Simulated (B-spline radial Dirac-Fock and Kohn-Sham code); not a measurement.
Method: Dirac-Fock ΔSCF + Breit + QED. Computed with a radial B-spline solver. Free atoms and ions in their tabulated ground configurations, energies from the vacuum level.

Question: Order these levels by binding energy, lowest first.
A. Hf⁴⁺ 2s
B. Cm 2p3/2
C. Th⁷⁺ 2s
D. Hg⁺ 2p3/2
E. Th²⁺ 2p1/2
F. Er⁴⁺ 2s

Answer: F (9819.0 eV), A (11329.4 eV), D (12300.2 eV), B (18978.4 eV), E (19710.1 eV), C (20569.5 eV).
